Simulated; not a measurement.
Fl I, 114 electrons, occupied as [Rn] 5f14 6d10 7s2 7p1.75 6f0.25 (fractional occupations, a model configuration). Method: scalar-relativistic Kohn-Sham, MS2 meta-GGA, spin-polarised, spherical densities, finite nucleus; open shells are filled with parallel spins first (spin-orbit coupling, left out, can overturn this in heavy ions); meta-GGA in the generalised Kohn-Sham scheme; Fermi nuclear charge, rms radius 6.1 fm (estimated from 0.836 A^(1/3) + 0.57 fm); computed with a radial shooting solver on a logarithmic mesh with Libxc functionals.

Local quantities along the radius. ELF = 1/(1 + alpha^2) is the electron localisation function; alpha = (tau - tau_W)/tau_unif compares the Pauli kinetic energy density with that of the uniform gas (summed over spins). tau is taken from the large components.

r (bohr),ELF,alpha
0.0009719,1.000,0.01717
0.001438,0.999,0.02552
0.002129,0.998,0.04173
0.003176,0.994,0.07886
0.0047,0.970,0.1747
0.006956,0.826,0.4588
0.01038,0.430,1.151
0.01536,0.373,1.297
0.02273,0.681,0.6841
0.0339,0.716,0.6294
0.05018,0.367,1.314
0.07426,0.582,0.8474
0.1108,0.592,0.8308
0.1639,0.407,1.207
0.2426,0.691,0.6685
0.362,0.296,1.544
0.5357,0.652,0.7311
0.7928,0.436,1.137
1.183,0.559,0.8875
1.75,0.505,0.9892
2.59,0.415,1.187
3.864,0.395,1.237
5.719,0.216,1.903
8.464,0.013,8.693
18.69,0.000,158.2
27.65,0.002,25.04
41.26,0.007,11.87
61.06,0.000,64.47

On this mesh the ELF has minima near r = 0.013, 0.050, 0.13, 0.36, 0.79 bohr, which separate the shells, and maxima near 0.028 (0.76), 0.091 (0.69), 0.24 (0.69), 0.54 (0.65), 1.2 (0.56), 3.9 (0.40).

The run behind this took 3.4 s (wall time) on one thread of Arm Neoverse V2. The host was shared with other jobs, which can slow a run.
